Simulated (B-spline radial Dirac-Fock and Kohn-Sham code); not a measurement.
# Dipole and non-dipole photoemission parameters of Pa⁵⁺ 4f5/2

System: the Pa⁵⁺ ion in the configuration [Xe] 4f14 5d10 6s2 6p6; threshold 437.3 eV (orbital energy of the model). Model: Dirac-Hartree-Slater photoionisation with a Latter tail; cross sections with all multipoles, angular parameters from the dipole term and its interference with E2. Program: a radial atomic solver.

The run's input, task.json:

```json
{"items": [{
  "Z": 91,
  "q": 5,
  "cfg": [[1, 0, 2], [2, 0, 2], [2, 1, 6], [3, 0, 2], [3, 1, 6], [3, 2, 10], [4, 0, 2], [4, 1, 6], [4, 2, 10], [4, 3, 14], [5, 0, 2], [5, 1, 6], [5, 2, 10], [6, 0, 2], [6, 1, 6]],
  "A": 231,
  "rrms": 5.6995,
  "do": "xps",
  "hv": [60, 71.0, 76.7, 80, 107.0, 150, 168.0, 204.0, 269.0, 385.0, 508.0, 1080.0, 1220.0, 1710.0, 1750.0, 2670.0, 2810.0, 2984.4, 3300.0, 3680.0, 4080.0, 5414.7, 7310.0, 7650.0, 8047.8, 9251.7, 10400.0, 10700.0, 12000]
}]}
```

Launch: `python xray2_run.py task.json out`

For linearly polarised light dσ/dΩ = σ/(4π) [1 + β P₂(cos θ) + (δ + γ cos²θ) sin θ cos φ], with θ from the polarisation vector and φ the angle between the beam and the projection of the electron momentum on the plane normal to the polarisation.

```
hν (eV)  σ (kb)      β       γ      δ
    508    1610  0.575  -0.010  0.000
   1080     623  0.750  -0.027  0.032
   1220     463  0.829  -0.008  0.040
   1710     186  0.987   0.096  0.067
   1750     174  0.995   0.106  0.069
   2670    47.4  1.073   0.358  0.111
   2810    40.2  1.074   0.396  0.117
 2984.4    32.9  1.075   0.443  0.124
   3300    23.5  1.072   0.525  0.136
   3680    16.2  1.064   0.620  0.151
   4080    11.3  1.052   0.714  0.166
 5414.7    4.07  0.999   0.988  0.216
   7310    1.31  0.921   1.289  0.284
   7650    1.09  0.908   1.335  0.296
 8047.8       ?      ?       ?      ?
 9251.7   0.517  0.851   1.525  0.351
  10400   0.323  0.814   1.638  0.390
  10700   0.287  0.805   1.666  0.399
  12000   0.180  0.769   1.774  0.441
```

Question: Give the values at Cu Kα (8047.8 eV).

Answer: σ = 0.897 kb, β = 0.893, γ = 1.386, δ = 0.310.

Values without a named source are computed, but for edge energies of neutral atoms, which are taken from tables.
